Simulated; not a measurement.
Consider the redistribution: `C[SiH2][CH2][SbH2]` + `BSCN` → `BS[SiH2]C` + `NC[CH2][SbH2]`.

Program: an electronic-structure code. Geometries: PBE0-D4/def2-TZVP. ΔE: electronic, gas phase. CBS: MP2 limit from def2 TZ/QZ plus the TZ coupled-cluster correction, frozen cores. Functionals use def2-TZVPP. Elements past krypton have def2 core potentials. For Sb outer-core shells are correlated without core-valence functions, which leaves a few kJ/mol of doubt a bond. Each species was taken in one conformer, which may not be the lowest.

```json
{"level": "r2SCANh-D4", "ΔE (kJ/mol)": "-53.9"}
{"level": "r2SCAN0-D4", "ΔE (kJ/mol)": "-55.1"}
{"level": "CCSD/def2-TZVPP", "ΔE (kJ/mol)": "-56.6"}
{"level": "MP2/def2-QZVPP", "ΔE (kJ/mol)": "-56.5"}
```

Task: What does CCSD(T)/CBS give? (An estimate is asked.)

Result: Computed: -55.1 kJ/mol. The listed levels differ from it by 1.2, 0.0, -1.5, -1.4 kJ/mol.

Largest T1 diagnostic among the species: 0.013.

At CCSD(T), def2-SVP lies −4.6 kJ/mol from the extrapolated value and def2-TZVPP +0.0 kJ/mol. Leaving LDA and LC-ωPBE aside and taking each functional with its dispersion term where it has one, the values, not all of them listed here, spread over 9.7 kJ/mol, from PBE-QIDH to BLYP-D4.

CCSD(T)/CBS has its own doubt, a few kJ/mol and more with outer-core shells, so smaller differences from it don't rank the levels.

Wall-clock times of runs on species here (10 to 13 atoms): BLYP-D4/def2-TZVPP single point (4 runs), 1.8 to 2.6 s each; CCSD(T)/def2-SVP single point (4 runs), 3.3 to 10 s each; MP2/def2-QZVPP single point (4 runs), 22 to 29 s each; CCSD(T)/def2-TZVPP single point (4 runs), 89 s to 5.1 min each. They ran on 2 to 4 threads of various Arm Neoverse and Intel Xeon processors. The hosts were shared, and the program was a development build.
